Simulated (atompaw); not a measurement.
## Tm (Z = 69) PAW (atompaw): all-electron and pseudo phase curves

thulium, PAW, made with atompaw 4.2.0.5 (PBEsol, scalar-relativistic). Core [Xe], reference 4f12.5 5d0.5 6s2 6p0. Waves: 6s (bound): rc 3.00 bohr; 6s channel at 0.95 Ry: rc 3.00 bohr; 6p (bound, empty): rc 3.00 bohr; 6p channel at 0.95 Ry: rc 3.00 bohr; 5d (bound): rc 3.00 bohr; 5d channel at 0.7 Ry: rc 3.00 bohr; 4f (bound): rc 0.80 bohr; 4f channel at 0.05 Ry: rc 0.80 bohr. Local part: bessel scheme, radius 2.75 bohr. Core correction: smooth core density matched at 1.95 bohr. Augmentation charge: sinc compensation charge, radius 2.55 bohr; PAW radius 3.00 bohr; waves and projectors: custom rrkj vanderbiltortho.

The phase is arctan(r·u′/u) with u = r·R(r), unwrapped; energies in Ry, scanned from -2 to 5 Ry. A pole is an energy at which the radial function vanishes at the test radius. The pseudo phase is shifted by a multiple of π to meet the all-electron one at the reference energy, and phase errors are pseudo minus all-electron; the curves can meet again beyond the range given. Levels narrower than the energy grid can be missing from the lists of poles.

| channel | radius (bohr) | reference energy (Ry) | poles, all-electron | poles, pseudo | unbroken range about the reference energy with phases within 0.05 rad | phase error 1 Ry above the reference energy (rad) |
| --- | --- | --- | --- | --- | --- | --- |
| s | 3.01 | -0.31 | 1.77 | 1.76, 3.43 | below 2.9 | -0.000 |
| p | 3.01 | -0.09 | 3.06 | -0.49, 3.34 | -0.5 to 4.2 | +0.000 |
| d | 3.01 | -0.11 | 0.53 | 0.53 | the whole range | +0.000 |
| f | 3.01 | -0.46 | -0.46, 3.26 | -0.46, 3.43 | below 4.2 | +0.000 |

Note: ghost state, extra bound levels that the all-electron valence spectrum of the same l lacks: p at -7.1 eV. A true bound ghost makes a file unfit for plane-wave use.

Phases in the p channel:

```json
{"E (Ry)": "-2.00", "all-electron": "1.526", "pseudo": "4.483"}
{"E (Ry)": "-1.52", "all-electron": "1.356", "pseudo": "4.450"}
{"E (Ry)": "-1.04", "all-electron": "1.285", "pseudo": "4.399"}
{"E (Ry)": "-0.56", "all-electron": "1.193", "pseudo": "4.261"}
{"E (Ry)": "-0.08", "all-electron": "1.016", "pseudo": "1.016"}
{"E (Ry)": "0.40", "all-electron": "0.514", "pseudo": "0.516"}
{"E (Ry)": "0.88", "all-electron": "-0.647", "pseudo": "-0.647"}
{"E (Ry)": "1.36", "all-electron": "-1.202", "pseudo": "-1.200"}
{"E (Ry)": "1.84", "all-electron": "-1.392", "pseudo": "-1.386"}
{"E (Ry)": "2.32", "all-electron": "-1.486", "pseudo": "-1.475"}
{"E (Ry)": "2.80", "all-electron": "-1.545", "pseudo": "-1.529"}
{"E (Ry)": "3.28", "all-electron": "-1.590", "pseudo": "-1.567"}
{"E (Ry)": "3.76", "all-electron": "-1.630", "pseudo": "-1.597"}
{"E (Ry)": "4.24", "all-electron": "-1.672", "pseudo": "-1.623"}
{"E (Ry)": "4.72", "all-electron": "-1.722", "pseudo": "-1.648"}
```

Timing: the atompaw run behind this took 9.2 s of wall time on one thread (processor not recorded).
